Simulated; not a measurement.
Species: neutral copernicium. Configuration: [Rn] 5f14 6d10 7s2 (a chosen configuration; the ground configuration is not known).

Calculated with a radial shooting solver on a logarithmic mesh with Libxc functionals: scalar-relativistic Kohn-Sham, LDA (Slater exchange, Perdew-Zunger correlation), spin-unpolarised, spherical densities, point nucleus.

Energy parts (Ry):
part                        energy
total                  -94094.4219
kinetic                127011.5880
electron-nucleus      -253236.6336
Hartree                 33455.8587
exchange-correlation    -1325.2351

Orbitals (lengths in bohr, moments of r in powers of bohr; r(90%) holds 90 % of the orbital's charge):
orbital	occ.	eigenvalue (Ry)	r(90%)
1s	2	-14233.20	0.0186
2s	2	-2898.555	0.0648
2p	6	-2158.911	0.0685
3s	2	-775.7224	0.158
3p	6	-578.9231	0.176
3d	10	-463.2228	0.167
4s	2	-221.0382	0.327
4p	6	-157.5647	0.371
4d	10	-113.5781	0.392
4f	14	-72.69917	0.384
5s	2	-57.08049	0.634
5p	6	-35.96098	0.742
5d	10	-19.95212	0.853
6s	2	-10.13890	1.30
5f	14	-5.33178	1.07
6p	6	-4.51121	1.66
7s	2	-0.71519	3.59
6d	10	-0.60703	2.69

The highest occupied level is 6d at -8.259 eV. Summed over all electrons, <r^2> = 77.94 bohr^2, which gives a Langevin (diamagnetic) susceptibility term of -61.7 x 10^-6 cm^3/mol. The density falls to 0.001 e/bohr^3 at r = 4.29 bohr.

The run behind this took 0.28 s of wall time on one thread of Arm Neoverse N1. The host was shared, so the time is rough.
